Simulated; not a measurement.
Values are calculated unless marked as measured or tabulated.
Excited configurations of neutral americium: one electron is placed in a higher orbital outside [Rn] 5f7 7s1. The ground configuration is [Rn] 5f7 7s2. Level of theory: Dirac Kohn-Sham, LDA (Slater exchange, Perdew-Wang correlation), spin-unpolarised, spherical densities, point nucleus; open shells fill j = l - 1/2 first (a radial shooting solver on a logarithmic mesh with Libxc functionals). Excitation = E - E(ground); binding = E(ion) - E, where the ion is the core of charge +1; n* = 1/sqrt(2 binding) in atomic units, and the quantum defect is n - n*.

| outer orbital | excitation (eV) | binding (eV) | n* | quantum defect | eigenvalue (eV) | <r> (bohr) |
|---|---|---|---|---|---|---|
| 6d3/2 | 2.515 | 4.115 | 1.818 | 4.182 | -1.285 | 3.692 |
| 6f5/2 | 5.701 | 0.929 | 3.827 | 2.173 | -0.432 | 16.87 |
| 7p1/2 | 2.685 | 3.945 | 1.857 | 5.143 | -2.002 | 5.291 |
| 7d3/2 | 5.157 | 1.473 | 3.040 | 3.960 | -0.724 | 11.72 |
| 7f5/2 | 5.979 | 0.651 | 4.572 | 2.428 | -0.371 | 28.41 |

The Delta-SCF ionisation energy is 6.630 eV (NIST Atomic Spectra Database: 5.974 eV, measured). Self-interaction in the functional shifts the binding energies and quantum defects, so they are the method's values and not measured ones. Spin polarisation and multiplet splitting are left out, so open shells lie too high by an amount that depends on their filling.

Beside tabulated values, note that spin-unpolarised runs miss the spin-polarisation part of the exchange energy of open shells.

Time and hardware: 7 timed runs behind this needed 0.18 to 0.23 s of wall time each (median 0.19 s), on one thread (processor not recorded).
